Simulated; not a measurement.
Input (CCSD(T)/STO-3G):

Input:
```yaml
crystal:
  periodic: [false, false, false]
  atoms:
    - {symbol: N, position_ang: [-0.02699966, 0.15274597, -1.17841921]}
    - {symbol: N, position_ang: [0.06098592, -0.33245251, -0.09505232]}
    - {symbol: O, position_ang: [-0.02973799, 0.15724322, 1.11428760]}
basis:
  gaussian:
    orbitals: STO-3G
total_charge: -1
magnetization: {spin_polarized: true, initial_magnetization: 1}
correlation: {method: ccsd_t, electrons: outside_noble_gas}
```

End of the output:

```
mean field evaluation 608: about -4924.1703 eV, gradient 7.7e-4 eV
mean field evaluation 640: about -4926.5373 eV, gradient 4.1e0 eV
mean field evaluation 672: about -4926.8815 eV, gradient 2.3e-1 eV
mean field evaluation 704: about -4924.8077 eV, gradient 4.4e-6 eV
mean field -4926.88464831 eV, -181.0596712632 hartree, gradient 2.3e-6 eV, S^2 1.070692; 13 other end points of the search recorded, 0 dependent functions left out
determinant -4926.88464831 eV, -181.0596712632 hartree, with singles and doubles -4931.31925662 eV, -181.2226401124 hartree
determinant -4925.28547522 eV, -181.0009027358 hartree, with singles and doubles -4928.87700808 eV, -181.1328891340 hartree
determinant -4924.98020351 eV, -180.9896842076 hartree, with singles and doubles -4928.87046388 eV, -181.1326486392 hartree
determinant -4924.80770239 eV, -180.9833449081 hartree, with singles and doubles -4928.20220260 eV, -181.1080904900 hartree
determinant -4924.48741726 eV, -180.9715746469 hartree, with singles and doubles -4929.01463829 eV, -181.1379469510 hartree
determinant -4924.17030355 eV, -180.9599209331 hartree, with singles and doubles -4927.02926341 eV, -181.0649857698 hartree
determinant -4923.85659864 eV, -180.9483924903 hartree, with singles and doubles -4926.74696100 eV, -181.0546113478 hartree
3 core orbitals not correlated
reference -4926.88464831 eV, -181.0596712632 hartree; 9, 8 occupied and 3, 4 virtual orbitals, 210 factors
second order -3.31873241 eV of doubles, -0.00000000 eV of singles
coupled cluster: 0.04 GiB planned
cycle   1  -4.43443846 eV  change    1.7e-4 eV  update   6.9e-3
cycle   2  -4.44305840 eV  change   -8.6e-3 eV  update   5.3e-3
cycle   3  -4.44628724 eV  change   -3.2e-3 eV  update   3.0e-3
cycle   4  -4.45367715 eV  change   -7.4e-3 eV  update   1.6e-3
cycle   5  -4.45849859 eV  change   -4.8e-3 eV  update   7.5e-4
cycle   6  -4.45928361 eV  change   -7.9e-4 eV  update   2.0e-4
cycle   7  -4.45945410 eV  change   -1.7e-4 eV  update   1.0e-4
cycle   8  -4.45940446 eV  change    5.0e-5 eV  update   6.4e-5
cycle   9  -4.45939168 eV  change    1.3e-5 eV  update   3.2e-5
cycle  10  -4.45937853 eV  change    1.3e-5 eV  update   1.4e-5
cycle  11  -4.45936993 eV  change    8.6e-6 eV  update   6.1e-6
coupled cluster: 0.04 GiB planned
perturbative correction -0.21251221 eV, -0.0078096796 hartree
Total energy: -4931.55653045 eV, -181.2313597651 hartree
```

The determinant is spin-contaminated: <S^2> is 1.07 against 0.75 for a pure state.
